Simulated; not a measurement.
Isolated molecules relaxed with PBE0-D4/def2-TZVP; ΔE leaves out vibrations. CCSD(T)/CBS adds triple-zeta CCSD(T) − MP2 to the extrapolated MP2 energy (def2 sets, frozen cores). This one scheme is used for every species. DFT in def2-TZVPP. B3LYP here is the variant with VWN-RPA as its local correlation; programs differ in this. For Ge outer-core shells are correlated without core-valence functions, which leaves a few kJ/mol of doubt a bond. Scalar relativity is left out up to krypton. One conformer a species, not always the lowest.

`BC(=O)O` + `[CH3][GeH2][F]` → `[BH2][GeH]([CH3])[F]` + `O=CO`  (formal exchange of groups at a B–C bond)

| species | B3LYP energy (Eh) |
| --- | --- |
| `BC(=O)O` | -215.29008 |
| `[CH3][GeH2][F]` | -2218.11376 |
| `[BH2][GeH]([CH3])[F]` | -2243.54531 |
| `O=CO` | -189.85046 |

Work out ΔE.

ΔE = (-2243.54531) + (-189.85046) − (-215.29008) − (-2218.11376) = 0.00807 Eh = +5.1 kcal/mol. CCSD(T)/CBS gives +3.4 kcal/mol.

Largest T1 diagnostic among the species: 0.019.

From PBE to PBE0 (25 % exact exchange), in def2-TZVPP and without D4, ΔE moves by −1.0 kcal/mol.

Wall times of runs on species here (5 to 10 atoms): PBE0-D4/def2-TZVPP single point (4 runs), 1.6 to 2.9 s each on 2 to 4 threads; PBE0-D4/def2-TZVP vibrational analysis (3 runs), 51 to 66 s each on 2 threads. They ran on AMD EPYC or Arm Neoverse V1 (where recorded). Some hosts were shared, and the program was a development build.
